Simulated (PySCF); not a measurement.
C₂H₆Cl₃Si₂ (doublet state).
SMILES with atom numbers: `[SiH2:1][CH2:2][Si@H:3]([Cl:4])[CH:5]([Cl:6])[Cl:7]` (hydrogens: H8, H9 on Si1; H10, H11 on C2; H12 on Si3; H13 on C5)

Structure used (GFN2-xTB), in Å, numbered top down from 1:
```
atom  x, y, z in Å
Si1    2.5090    0.9926   -0.1864
C2     0.7635    0.5068   -0.7792
Si3   -0.2502   -0.3967    0.5407
Cl4    0.4822   -2.2429    0.8492
C5    -2.0516   -0.6234   -0.1195
Cl6   -3.0440   -1.4820    1.0825
Cl7   -2.7629    0.9729   -0.4359
H8     3.3181   -0.1586    0.1888
H9     2.4598    2.0236    0.8433
H10    0.8481   -0.1271   -1.6635
H11    0.2316    1.4034   -1.0947
H12   -0.3727    0.3189    1.8048
H13   -2.1352   -1.1869   -1.0479
```

The hyperfine couplings belong to this conformer and change with its torsions.

The calculation used UKS B3LYP, pcH-1 on C Cl H Si, non-relativistic, mean-field spin-orbit, GIAO (PySCF). Geometry: GFN2-xTB, one conformer, isolated molecule. The geometry wasn't refined by DFT: couplings that depend on bond lengths, twists or pyramidal angles can differ widely from those at the functional's own minimum, by a factor of two or more for some ions and for spin on atoms past the first row. The SCF solution wasn't tested for stability.

Computed for the main isotopes (class means, splittings of 0.05 mT or more): g = 2.0039; H8/H9 1H +31.0 MHz (1.10 mT); H10 1H +12.1 MHz (0.43 mT); H11 1H +8.1 MHz (0.29 mT); 12 first-order lines, 2.92 mT wide.

What changes when 1H at H11 is replaced by 2H?

The spin density stays the same (vibrational effects aside), so a scales with the nuclear g factor: 0.85744/5.58569 = 0.1535, so a goes from +8.1 to +1.2 MHz (0.044 mT). The spin goes from 1/2 to 1, so the 1:1 doublet becomes a 1:1:1 triplet. The spectrum then has 18 first-order lines over 2.73 mT, counting the new splitting although it is under 0.05 mT.

```
offset from centre (mT)  relative intensity
                  -1.36                   1
                  -1.32                   1
                  -1.27                   1
                  -0.93                   1
                  -0.89                   1
                  -0.84                   1
                  -0.26                   2
                  -0.21                   2
                  -0.17                   2
                  +0.17                   2
                  +0.21                   2
                  +0.26                   2
                  +0.84                   1
                  +0.89                   1
                  +0.93                   1
                  +1.27                   1
                  +1.32                   1
                  +1.36                   1
```

Give position and intensity of the satellites from 29Si at Si1.

a = -457.4 MHz, or 16.31 mT in magnitude, and I = 1/2, so to first order each main line has two satellites, at ±8.15 mT. The isotope's abundance is about 4.7 %, shared among 2 lines, so each has 2.5 % of the main line's intensity. At 340 mT second-order shifts move them to lower field by up to 0.20 mT.

Where do the 29Si satellites of Si3 appear, and how strong are they?

a = -65.7 MHz, or 2.34 mT in magnitude, and I = 1/2, so to first order each main line has two satellites, at ±1.17 mT. The isotope's abundance is about 4.7 %, shared among 2 lines, so each has 2.5 % of the main line's intensity.

Means are taken over nuclei equivalent by connectivity, which assumes that they swap fast.

The PySCF run behind this (13 atoms in its input) took 90 s of wall time on one thread of Arm Neoverse V2, with a peak memory of 1.1 GiB. The host was shared, so the time is rough.
